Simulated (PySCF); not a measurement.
## Circular dichroism: `InChI=1S/C6H11FS/c1-4(5(2)7)6(3)8/h4-5H,1-3H3/t4-,5-/m0/s1`

Geometry (Å), atoms numbered from 1 in this order:
```xyz
19

C     2.012    0.488    0.245
C     0.927    0.435   -0.767
S     0.958    1.379   -2.092
C    -0.220   -0.512   -0.553
C     0.252   -1.919   -0.175
C    -1.205    0.018    0.513
C    -1.722    1.418    0.227
F    -0.595    0.015    1.756
H     2.669    1.332    0.055
H     2.602   -0.429    0.200
H     1.600    0.559    1.251
H    -0.789   -0.563   -1.488
H     0.972   -2.284   -0.904
H    -0.597   -2.599   -0.161
H     0.709   -1.922    0.811
H    -2.037   -0.694    0.600
H    -2.427    1.716    1.000
H    -2.220    1.440   -0.737
H    -0.899    2.129    0.214
```

The calculation used PySCF, TDDFT CAM-B3LYP/def2-SVPD circular dichroism and optical rotation, one conformer, gas phase. Geometry: GFN2-xTB.

The molecule is flexible and this is one conformer; a measurement averages over conformers. States above about 7.7 eV (minus the energy of the highest occupied orbital) lie near or above the ionisation threshold and depend on the basis.

Question: Assign R or S to each stereocentre.

Answer: C4 S, C6 S.

Question: List the lowest 16 singlet excitations with oscillator and rotatory strengths.

Answer: Rotatory strengths R in 10⁻⁴⁰ esu² cm², velocity form and length form (origin at the centre of mass); f in length form.
```csv
state,E (eV),λ (nm),f,R (velocity),R (length),main
1,2.51,493,2e-05,-1.8,-1.5,HOMO→LUMO 0.99
2,5.64,220,0.258,-4.5,-4.7,HOMO−1→LUMO 0.94
3,6.10,203,0.007,-62.1,-65.2,"HOMO−2→LUMO 0.62, HOMO→LUMO+1 0.14"
4,6.15,202,0.059,+85.6,+87.5,"HOMO→LUMO+1 0.60, HOMO−2→LUMO 0.14"
5,6.52,190,0.012,-6.2,-6.2,"HOMO→LUMO+4 0.33, HOMO→LUMO+2 0.32"
6,6.92,179,0.004,-26.2,-26.0,HOMO−4→LUMO 0.78
7,6.98,178,0.009,+8.9,+9.0,"HOMO→LUMO+2 0.36, HOMO→LUMO+3 0.32"
8,7.05,176,0.010,-1.0,-1.4,"HOMO→LUMO+4 0.36, HOMO→LUMO+3 0.32"
9,7.23,171,0.023,-7.5,-8.2,HOMO−3→LUMO 0.81
10,7.48,166,0.049,-7.2,-6.8,"HOMO→LUMO+5 0.45, HOMO→LUMO+1 0.14"
11,7.62,163,0.010,-12.2,-12.3,"HOMO−5→LUMO 0.65, HOMO−2→LUMO 0.14"
12,7.76,160,0.019,0.0,+0.4,"HOMO→LUMO+6 0.51, HOMO−1→LUMO+1 0.12"
13,7.84,158,0.024,-8.2,-8.9,HOMO−1→LUMO+1 0.68
14,7.94,156,0.020,+19.2,+20.1,"HOMO→LUMO+8 0.46, HOMO→LUMO+3 0.12"
15,8.01,155,0.044,-10.7,-10.9,"HOMO→LUMO+7 0.55, HOMO→LUMO+8 0.09"
16,8.30,149,0.003,+0.8,+1.0,"HOMO→LUMO+9 0.53, HOMO→LUMO+5 0.17"
```

Among the states computed, the strongest CD band (largest |R|) is state 4. The largest dissymmetry factor in size, g = 4R/(D+G), with D and G the electric and magnetic dipole strengths, is -0.25 for state 1 (velocity form, f = 3e-05), among bands with |R| over 0.5. The mirror image has the same energies and oscillator strengths and all R with the opposite sign.

Cost: the PySCF run behind this (19 atoms in its input) took 5 min on one thread of Arm Neoverse V1, with a peak memory of 1.2 GiB. The host was shared, so the time is rough.
